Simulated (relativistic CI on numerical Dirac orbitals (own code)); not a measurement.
Ions with 19 electrons, Au⁶⁰⁺ to Cf⁷⁹⁺

Computed by Dirac-Coulomb-Breit CI, KLI orbitals optimised for each configuration, a model potential for QED, unscaled Slater integrals (own radial code, finite nucleus).

CI space (outside the closed core [Ne]): 3s²3p⁶3d, 3s²3p⁶4s, 3s²3p⁵3d², 3s3p⁶3d², 3s²3p⁶4p, 3p⁶3d³, 3p⁵3d⁴. Double excitations out of closed p, d and f shells are left out; levels of such configurations are missing from the list, as are those of other unlisted configurations, and high levels can miss mixing partners.

Energies above each ion's lowest level, in eV. Levels are followed by their leading LS label, which can pass from one level to another where the coupling changes.

```tsv
Ion	3s²3p⁶3d ²D3/2	3s²3p⁶3d ²D5/2	3s²3p⁵3d² ⁴D°3/2	3s²3p⁵3d² ⁴D°1/2	3s²3p⁵3d² ⁴F°5/2	3s²3p⁵3d² ²G°7/2	3s²3p⁵3d² ²P°3/2
Au⁶⁰⁺	0	105.16	275.65	278.53	283.43	285.81	311.61
Hg⁶¹⁺	0	111.51	280.31	283.41	288.22	290.55	316.93
Tl⁶²⁺	0	118.16	284.99	288.31	293.03	295.31	322.28
Pb⁶³⁺	0	125.1	289.69	293.23	297.86	300.09	327.65
Bi⁶⁴⁺	0	132.34	294.42	298.17	302.71	304.89	333.04
At⁶⁶⁺	0	147.8	303.93	308.12	312.48	314.55	343.88
Rn⁶⁷⁺	0	156.02	308.72	313.13	317.39	319.41	349.34
Fr⁶⁸⁺	0	164.59	313.53	318.16	322.33	324.29	354.82
Ra⁶⁹⁺	0	173.52	318.37	323.21	327.29	329.19	360.32
Ac⁷⁰⁺	0	182.81	323.22	328.28	332.27	334.12	365.84
Th⁷¹⁺	0	192.48	328.11	333.38	337.27	339.06	371.39
Pa⁷²⁺	?	?	?	?	?	?	?
Cm⁷⁷⁺	0	258.98	357.9	364.44	367.75	369.19	405.2
Bk⁷⁸⁺	0	271.59	362.95	369.7	372.91	374.29	410.92
Cf⁷⁹⁺	0	284.66	368.03	374.99	378.1	379.41	416.67
```

(1) Fill in the row of Pa⁷²⁺.

The lowest level keeps the configuration 3s²3p⁶3d and J = 3/2 throughout.

Answers

(1) 3s²3p⁶3d ²D3/2 0, 3s²3p⁶3d ²D5/2 202.53, 3s²3p⁵3d² ⁴D°3/2 333.01, 3s²3p⁵3d² ⁴D°1/2 338.5, 3s²3p⁵3d² ⁴F°5/2 342.29, 3s²3p⁵3d² ²G°7/2 344.03, 3s²3p⁵3d² ²P°3/2 376.96 (eV).

Run times: 15 timed runs behind this took 0.34 to 0.4 s of wall time each (median 0.36 s), on one thread of AMD EPYC 7R43 (Zen 3). The hosts were shared, so the times are rough.
